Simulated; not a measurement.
A set of 12 reactions (ligand exchange), with CCSD(T)/CBS values in kJ/mol:

| reaction | ΔE |
| --- | --- |
| `N[SiH](F)[Si](N)(Cl)Cl` + `[NH2][GeH2][NH2]` → `[NH2][GeH2][NH][SiH](N)F` + `N[SiH](Cl)Cl` | -100.6 |
| `[F][InH][SeH]` + `N#CO` → `N#C[O][InH][F]` + H₂Se | 49.3 |
| `CB(O)OCF` + CH₃SH → `CSB(C)O` + `OCF` | 54.0 |
| `C[Si](O)(O)F` + NH₃ → `N[Si](O)(O)F` + CH₄ | -66.6 |
| `FC(F)(F)[O][GeH3]` + `NC1=C[SiH2]1` → `[GeH3][NH]C1=C[SiH2]1` + `OC(F)(F)F` | 20.8 |
| `BO[SiH]([SiH3])Cl` + CH₃OH → `CO[SiH]([SiH3])Cl` + `BO` | -15.0 |
| `[F][Ga-]1([Cl])[O]C=CC=[O+]1` + `CC(C)(C)O` → `CC(C)(C)[O][Ga]([F])[Cl]` + `O=C/C=C\O` | 109.8 |
| `[OH][SnH3]` + `FCS` → `FC[S][SnH3]` + H₂O | -47.6 |
| `C[Si]Cl` + CH₃SH → `CS[Si]Cl` + CH₄ | -117.9 |
| `O[SiH](Cl)[O][GeH3]` + CH₃OH → `CO[SiH](O)Cl` + `[OH][GeH3]` | 19.7 |
| `C[Se]B1CO1` + PH₃ → `C[Se]P` + `B1CO1` | 43.7 |
| `[NH2][AlH][O][SiH2][SiH3]` + CH₃OH → `C[O][AlH][NH2]` + `O[SiH2][SiH3]` | 33.1 |

Isolated molecules relaxed with PBE0-D4/def2-TZVP; ΔE leaves out vibrations. CCSD(T)/CBS adds triple-zeta CCSD(T) − MP2 to the extrapolated MP2 energy (def2 sets, frozen cores). This one scheme is used for every species. DFT in def2-TZVPP. Elements past krypton have def2 core potentials. For Ga, Ge, In, Se, Sn outer-core shells are correlated without core-valence functions, which leaves a few kJ/mol of doubt a bond. Scalar relativity is left out up to krypton. Each species was taken in one conformer, which may not be the lowest.

**Question.** Give the mean, mean absolute and largest difference (level minus CCSD(T)/CBS, kJ/mol) for: PBE-D4, PBE0-D4, ωB97X-V, ωB97M-V, B2PLYP, PBE0, HF/def2-TZVPP, MP2/def2-TZVPP, SCS-MP2/def2-TZVPP, CCSD/def2-TZVPP, CCSD(T)/def2-TZVPP, HF/def2-QZVPP, SCS-MP2/def2-QZVPP, HF/CBS(def2). (Estimate.)

**Answer.** The calculation gave: 
| level | mean | mean absolute | largest |
| --- | --- | --- | --- |
| PBE-D4 | -1.3 | 7.7 | 25.3 |
| PBE0-D4 | 0.6 | 3.9 | 15.2 |
| ωB97X-V | 2.0 | 3.6 | 8.6 |
| ωB97M-V | 1.0 | 2.6 | 7.2 |
| B2PLYP | 0.3 | 3.2 | 10.1 |
| PBE0 | 1.1 | 4.0 | 14.4 |
| HF/def2-TZVPP | 6.6 | 11.9 | 38.7 |
| MP2/def2-TZVPP | -1.6 | 2.9 | -8.7 |
| SCS-MP2/def2-TZVPP | 0.1 | 3.1 | -8.2 |
| CCSD/def2-TZVPP | 2.5 | 4.1 | 9.5 |
| CCSD(T)/def2-TZVPP | 1.1 | 2.4 | 7.7 |
| HF/def2-QZVPP | 6.5 | 12.8 | 38.2 |
| SCS-MP2/def2-QZVPP | -0.5 | 2.0 | -6.6 |
| HF/CBS(def2) | 6.5 | 13.0 | 38.1 |

The largest T1 diagnostic in the set is 0.018, for `O=C/C=C\O` (customary mark 0.02).

CCSD(T)/CBS is a level of theory with its own doubt, and the functionals carry their triple-zeta basis error, so these figures describe this set and don't rank the functionals.

Wall times of runs on species here (3 to 17 atoms): PBE-D4/def2-TZVPP single point (44 runs), 0.25 to 15 s each on 2 to 4 threads, plus one NVIDIA H100 GPU for 4 of the runs; wB97X-V/def2-TZVPP single point (44 runs), 0.5 to 19 s each on 2 to 4 threads, plus one NVIDIA H100 GPU for 4 of the runs; CCSD(T)/def2-QZVPP single point (16 runs), 1.4 s to 1.9 min each on 2 to 4 threads, plus one NVIDIA H100 GPU for 6 of the runs; PBE0-D4/def2-TZVP vibrational analysis (33 runs), 0.8 s to 4.3 min each on 2 to 4 threads, plus one NVIDIA H100 GPU for 2 of the runs. They ran on various AMD EPYC, Arm Neoverse and Intel Xeon processors (where recorded). Some hosts and some GPUs were shared, so the times are rough. The program was a development build.
